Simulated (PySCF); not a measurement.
PySCF was given this input:
```python
from pyscf import gto, scf, dft, solvent

mol = gto.Mole()
mol.atom = '''
    I    -1.80390000    0.94030000    0.00290000
    C     0.00030000   -0.22020000    0.00680000
    I     1.80060000    0.94460000   -0.06450000
    H     0.01850000   -0.80210000    0.92070000
    H    -0.01540000   -0.86260000   -0.86590000
'''
mol.basis = 'def2-svp'
mol.ecp = {'I': 'def2-svp'}
mol.spin = 2
mol.verbose = 4
mol.build()

mf = dft.UKS(mol)
mf.xc = 'pbe0'
mf = mf.ddCOSMO()
mf.with_solvent.eps = 19.264
mf.kernel()
```

Problem. What does this run give for the Mulliken (on the basis functions themselves) charges in atom order, total energy, dipole moment, HOMO energy?

Solution. 
```yaml
Mulliken (on the basis functions themselves) charges in atom order: I1 0.06, C2 -0.37, I3 0.06, H4 0.13, H5 0.13
total_energy: -634.5102 Eh
dipole_moment: 1.39 D
HOMO energy: -3.65 eV
```

These values belong to the triplet set by `mol.spin = 2`, an excited state: the ground state of diiodomethane is a closed-shell singlet. The HOMO is the highest occupied spin-up orbital.
